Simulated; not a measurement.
Results of a calculation; reference values are marked as such.
Species: Mt. Configuration: [Rn] 5f14 6d7 7s2 (a chosen configuration; the ground configuration is not known).

Code: a radial shooting solver on a logarithmic mesh with Libxc functionals. Model: scalar-relativistic Kohn-Sham, RPBE, spin-polarised, spherical densities, point nucleus; open shells are filled with parallel spins first (spin-orbit coupling, left out, can overturn this in heavy ions).

Energy parts (Ry):
| part | energy |
|---|---|
| total | -87407.2178 |
| kinetic | 114747.4239 |
| electron-nucleus | -232216.8937 |
| Hartree | 31363.4540 |
| exchange-correlation | -1301.2020 |

Orbitals (lengths in bohr, moments of r in powers of bohr; <r^-3> diverges for s and p1/2):
| orbital | occ. | eigenvalue (Ry) | <r^-3> | <r^2> | <1/r> |
|---|---|---|---|---|---|
| 1s down | 1 | -13203.71 | - | 0.0001529 | 178.3 |
| 1s up | 1 | -13203.70 | - | 0.0001529 | 178.3 |
| 2s up | 1 | -2652.435 | - | 0.002235 | 41.93 |
| 2s down | 1 | -2652.429 | - | 0.002235 | 41.93 |
| 2p up | 3 | -2017.331 | 102100 | 0.002286 | 30.22 |
| 2p down | 3 | -2017.326 | 102100 | 0.002286 | 30.22 |
| 3s up | 1 | -704.6582 | - | 0.01452 | 14.97 |
| 3s down | 1 | -704.6560 | - | 0.01452 | 14.97 |
| 3p up | 3 | -534.8619 | 26560 | 0.01721 | 11.81 |
| 3p down | 3 | -534.8597 | 26560 | 0.01721 | 11.81 |
| 3d up | 5 | -428.5184 | 2419 | 0.01464 | 10.68 |
| 3d down | 5 | -428.5141 | 2419 | 0.01464 | 10.68 |
| 4s up | 1 | -197.7355 | - | 0.06508 | 6.535 |
| 4s down | 1 | -197.7305 | - | 0.06508 | 6.535 |
| 4p up | 3 | -142.8785 | 7613 | 0.08172 | 5.345 |
| 4p down | 3 | -142.8741 | 7612 | 0.08172 | 5.345 |
| 4d up | 5 | -102.3747 | 651.2 | 0.08814 | 4.792 |
| 4d down | 5 | -102.3695 | 651.2 | 0.08813 | 4.792 |
| 4f up | 7 | -63.90149 | 152.5 | 0.08041 | 4.439 |
| 4f down | 7 | -63.89643 | 152.5 | 0.08040 | 4.439 |
| 5s up | 1 | -49.52860 | - | 0.2544 | 3.074 |
| 5s down | 1 | -49.51628 | - | 0.2544 | 3.074 |
| 5p up | 3 | -31.50037 | 2119 | 0.3406 | 2.521 |
| 5p down | 3 | -31.49007 | 2119 | 0.3406 | 2.521 |
| 5d up | 5 | -16.97768 | 158.0 | 0.4428 | 2.144 |
| 5d down | 5 | -16.96823 | 158.0 | 0.4426 | 2.144 |
| 6s up | 1 | -8.32312 | - | 1.108 | 1.363 |
| 6s down | 1 | -8.27593 | - | 1.100 | 1.369 |
| 6p up | 3 | -3.74779 | 383.4 | 1.790 | 1.035 |
| 5f up | 7 | -3.66603 | 25.19 | 0.7078 | 1.677 |
| 6p down | 3 | -3.65166 | 390.7 | 1.771 | 1.043 |
| 5f down | 7 | -3.64421 | 25.32 | 0.7015 | 1.681 |
| 7s up | 1 | -0.63650 | - | 7.922 | 0.4811 |
| 7s down | 1 | -0.54277 | - | 8.556 | 0.4640 |
| 6d up | 5 | -0.47722 | 13.88 | 4.570 | 0.6594 |
| 6d down | 2 | -0.35552 | 13.57 | 4.924 | 0.6486 |

The highest occupied level is 6d down at -4.837 eV. Spin moment in Bohr magnetons: 3. The density falls to 0.001 e/bohr^3 at r = 4.53 bohr. Summed over all electrons, <r^2> = 81.83 bohr^2, which gives a Langevin (diamagnetic) susceptibility term of -64.8 x 10^-6 cm^3/mol.

Timing: the calculation behind this took 0.55 s (wall time) on one thread (processor not recorded).
